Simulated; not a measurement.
Neutral seaborgium, 106 electrons, occupied as [Rn] 5f12 6d4 7s1 7p3 (not the ground configuration). All-electron calculation, scalar-relativistic Kohn-Sham, r2SCAN, spin-polarised, spherical densities, finite nucleus; open shells are filled with parallel spins first (spin-orbit coupling, left out, can overturn this in heavy ions); meta-GGA in the generalised Kohn-Sham scheme; Fermi nuclear charge, rms radius 5.97 fm (estimated from 0.836 A^(1/3) + 0.57 fm). Program: a radial shooting solver on a logarithmic mesh with Libxc functionals.

Radial electron density D(r) = 4 pi r^2 rho(r):

```
   r/bohr * D(r) (the largest magnitude, 217, reaches the edge; | marks zero)
 0.002013 |                       *
 0.002362 |                           *
 0.002772 |                              *
 0.003253 |                                 *
 0.003817 |                                    *
 0.004516 |                                      *
 0.005299 |                                        *
 0.006219 |                                        *
 0.007298 |                                        *
 0.008564 |                                      *
  0.01005 |                                    *
  0.01179 |                                   *
  0.01384 |                                  *
  0.01624 |                                   *
  0.01921 |                                       *
  0.02255 |                                            *
  0.02646 |                                                  *
  0.03105 |                                                      *
  0.03644 |                                                      *
  0.04276 |                                                   *
  0.05018 |                                              *
  0.05888 |                                           *
   0.0691 |                                             *
  0.08174 |                                                  *
  0.09592 |                                                      *
   0.1126 |                                                   *
   0.1321 |                                           *
    0.155 |                                    *
   0.1819 |                                    *
   0.2135 |                                        *
   0.2505 |                                        *
    0.294 |                                *
   0.3478 |                      *
   0.4081 |                *
   0.4789 |               *
    0.562 |               *
   0.6595 |             *
    0.774 |          *
   0.9083 |       *
    1.066 |     *
    1.251 |   *
     1.48 |  *
    1.736 | *
    2.038 |*
    2.391 |*
    2.806 |*
    3.293 *
    3.864 *
    4.535 *
    5.322 *
    6.295 *
    7.387 *
    8.669 *
    10.17 *
    11.94 *
```

D(r) has 5 maxima, at r = 0.00617, 0.0342, 0.0983, 0.233, 0.527 bohr, and minima at 0.0135, 0.0603, 0.168, 0.456 bohr, inside which lie 1.79, 10.61, 30.22, 63.06 electrons.

The calculation behind this took 0.33 s of wall time on one thread (processor not recorded).
